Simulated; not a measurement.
`ClB1[SiH2]C1Br` + `C=CCC` → `BrC1B[SiH2]1` + `C=CC(C)Cl` at 600 K and 1 bar (formal exchange of groups at a B–Cl bond).

Isolated molecules relaxed with PBE0-D4/def2-TZVP; ΔE leaves out vibrations. CCSD(T)/CBS adds triple-zeta CCSD(T) − MP2 to the extrapolated MP2 energy (def2 sets, frozen cores). For Br outer-core shells are correlated without core-valence functions, which leaves a few kJ/mol of doubt a bond. Scalar relativity is left out up to krypton. One conformer a species, not always the lowest.

```tsv
species	CCSD(T)/CBS energy (Eh)	H − E (kJ/mol)	S (J/(mol·K))
`ClB1[SiH2]C1Br`	-3386.79983	156.4	440.1
`C=CCC`	-157.00673	336.3	375.4
`BrC1B[SiH2]1`	-2927.57175	169.2	399.3
`C=CC(C)Cl`	-616.18658	319.5	413.4
```

H − E and S are ideal-gas, rigid-rotor, harmonic terms from PBE0-D4/def2-TZVP, for one conformer and one mirror image of each species. 1 Eh = 2625.50 kJ/mol, R = 8.31446 J/(mol·K).

Q: By hand: ΔE, ΔH, ΔS and ΔG.

A: ΔE = (-2927.57175) + (-616.18658) − (-3386.79983) − (-157.00673) = 0.04823 Eh = 126.6 kJ/mol. Δ(H − E) = 169.2 + 319.5 − 156.4 − 336.3 = -4.0, so ΔH = 122.6 kJ/mol. ΔS = 399.3 + 413.4 − 440.1 − 375.4 = -2.8 J/(mol·K). ΔG = 122.6 − 600 × (-2.8)/1000 = 124.3 kJ/mol.

Q: By hand: the equilibrium constant, and the temperature at which ΔG would vanish if ΔH and ΔS stayed fixed.

A: log₁₀ K = −ΔG/(RT ln 10) = -10.8. ΔH and −TΔS have one sign here, so there is no such temperature.

The number of gas molecules stays the same, so ΔS is small and ΔH decides. A doubt of 5 kJ/mol in ΔE shifts log₁₀ K by 0.4 here. Other conformers and mirror images would add mixing entropy, several J/(mol·K) or more a flexible species. These are equilibria of isolated gas molecules and say nothing of rates. Largest T1 diagnostic: 0.012 (customary marks: 0.02 for closed shells, 0.045 for open ones).

ΔS is within the doubt of such terms, so its sign, and with it that verdict, could turn.

Wall-clock times of runs on species here (8 to 12 atoms): PBE0-D4/def2-TZVP relaxation (4 runs), 19 to 96 s each; PBE0-D4/def2-TZVP vibrational analysis (4 runs), 1.8 to 6 min each. They ran on 2 to 4 threads of Arm Neoverse N1 or Arm Neoverse V1 (where recorded). Some hosts were shared, so the times are rough. The program was a development build.
